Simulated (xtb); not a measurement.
xtb input:

```bash
xtb mol.xyz --gfn 1 --opt tight --chrg 1 --uhf 0
```
mol.xyz:
```
3

Bi     0.20241205     0.09192565     0.07165577
F     -1.09530629     0.66388195    -1.26837122
F     -0.77138265    -1.51164069     0.60754579
```

### Question
Predict the final energy.

### Answer
-11.99272 Eh (GFN1-xTB).
